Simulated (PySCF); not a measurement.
A PySCF script (with the pyscf-properties extension) for the NMR shieldings of SMILES [H][Ge]([CH3])([CH3])[NH]C, C3H11GeN, on a PBE0-D3(BJ)/def2-SVP geometry:

```python
import basis_set_exchange as bse
import numpy as np
from pyscf import gto, dft
from pyscf.prop import nmr

atoms = """
Ge    0.429747    0.309607    0.395191
H     0.445343    0.372608    1.940152
C     2.229996    0.361977   -0.347451
H     2.750819    1.282561   -0.046078
H     2.193699    0.335075   -1.447233
H     2.811436   -0.502347    0.004379
C    -0.633308    1.803127   -0.298187
H    -0.203020    2.764615    0.021614
H    -1.670282    1.753007    0.065582
H    -0.650373    1.779911   -1.398463
N    -0.264646   -1.341085   -0.027221
C    -1.573777   -1.735598    0.431171
H    -0.077461   -1.640891   -0.979087
H    -1.714163   -2.826751    0.340400
H    -1.681549   -1.497328    1.502599
H    -2.426802   -1.252419   -0.090967
"""
names = {"Ge": "pcSseg-2", "H": "pcSseg-1", "C": "pcSseg-1", "N": "pcSseg-1"}
basis = {el: gto.basis.parse(bse.get_basis(n, elements=[el], fmt="nwchem")) for el, n in names.items()}
mol = gto.M(atom=atoms, basis=basis, charge=0, verbose=0)
mf = dft.RKS(mol, xc="PBE0")
mf.grids.level = 2
mf.grids.alignment = dft.numint.BLKSIZE   # the property module wants whole blocks of grid points
mf.conv_tol = 1e-9
mf.kernel()

calc = nmr.RKS(mf)   # GIAO
C = mf.mo_coeff
Co = C[:, mf.mo_occ > 0]
resp = mf.gen_response(singlet=True, hermi=2)
def vind(x):   # induced exchange potential for any number of trial vectors
    d = np.einsum("pi,xij,qj->xpq", C, 2 * x.reshape(-1, C.shape[1], Co.shape[1]), Co, optimize=True)
    return np.einsum("xpq,pi,qj->xij", resp(d - d.transpose(0, 2, 1)), C, Co, optimize=True).ravel()
mo1, _ = nmr.rhf.solve_mo1(calc, with_cphf=vind)
sigma = calc.kernel(mo1)
for i, s in enumerate(sigma):   # ppm
    print("%2d %-2s %9.2f" % (i, mol.atom_pure_symbol(i), np.trace(s) / 3))
```

Task: What does it print?

Result: 
```
 0 Ge   1324.03
 1 H      26.64
 2 C     187.08
 3 H      31.12
 4 H      31.12
 5 H      30.85
 6 C     185.89
 7 H      31.17
 8 H      30.61
 9 H      31.38
10 N     244.97
11 C     150.69
12 H      32.08
13 H      28.39
14 H      28.84
15 H      28.48
```

These numbers come from an equivalent density-fitted implementation of the same equations, which agrees with the script to about 0.01 ppm for H and up to a few tenths of a ppm for heavy atoms, so last digits may differ.

Task: Turn these shieldings into chemical shifts. Referencing at the same level of theory: TMS for ¹H (σref 31.27) and ¹³C (σref 184.41); ¹⁵N (σref 265.67) vs NH3.

Result: Averaging equivalent atoms: H 1: 4.63; H 13/14/15: 2.70; H 3/4/5/7/8/9: 0.23; H 12: -0.81; C 11: 33.7; C 2/6: -2.1; N 10: 20.7 ppm. No reference was computed at this level for Ge. Experimental scales use liquid or dissolved standards, which lie at an offset from isolated NH3 (liquid NH3: subtract about 20 ppm).

Relativistic effects, spin–orbit coupling among them, are left out; they matter for Ge and for the light atoms bonded to it.

Size and cost of the density-fitted run: 186 basis functions, 87 s wall time on 1 thread of an Intel Xeon, shared host; peak memory 1.1 GiB.
